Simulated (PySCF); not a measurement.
Ga2, triplet, at a GFN2-xTB geometry (such geometries of metal compounds can be far from the true shape).

PySCF was given this input:
```python
from pyscf import gto, scf, dft

mol = gto.M(
    atom='''
Ga   -0.000000   -0.000000   -1.361419
Ga    0.000000    0.000000    1.361419
''',
    basis='pcseg-1',
    charge=0,
    spin=2,
    verbose=5,
)

mf = dft.UKS(mol)
mf.xc = 'b3lyp'
mf = mf.density_fit(auxbasis='def2-universal-jkfit')
mf.kernel()
mf.analyze()
```

**Question.** What does this run give for the dipole moment, number of basis functions?

**Answer.** 
```
Property                    Value
-------------------------  ------
dipole moment              0.00 D
number of basis functions      54
```

The dipole moment vanishes because the two atoms are alike and share the charge evenly. The number of basis functions is set by the atoms and the basis set, not by the state on which the SCF converges.
